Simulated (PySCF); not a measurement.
# Finite-field polarisability of C (carbon, neutral)

[He] 2s2 2p2, high-spin 3P determinant. Computed with PySCF 2.14 in dyall-av2z, with the non-relativistic Hamiltonian (point nucleus). Frozen: 1s2. Energy changes in a uniform field (μhartree):

| axis | F (au) | HF | MP2 | CCSD | CCSD(T) |
| --- | --- | --- | --- | --- | --- |
| x | 0.0043 | -97.752 | -87.163 | -89.768 | -90.404 |
| x | 0.0086 | -391.027 | -348.841 | -359.148 | -361.683 |
| y | 0.0041 | -102.023 | -100.450 | -99.745 | -100.299 |
| y | 0.0082 | -408.334 | -402.112 | -399.325 | -401.550 |

By symmetry the remaining axis equals y.

Derive α along x at CCSD(T) from the two fields.

With ΔE = −αF²/2 − γF⁴/24, α = −(16 ΔE(F) − ΔE(2F))/(6F²) = 9.778 bohr³.

And the mean polarisability at each level?

The components xx, yy, zz at CCSD(T) are 9.778, 11.93, 11.93, the third axis being equal by symmetry to one of the two computed. Means: HF 11.62, MP2 11.11, CCSD 11.15, CCSD(T) 11.21 bohr³. Reference: 11.3 ± 0.4 bohr³ (recommended; Schwerdtfeger and Nagle, table of static dipole polarizabilities (2023 update)).

A double-zeta set is small for polarisabilities.
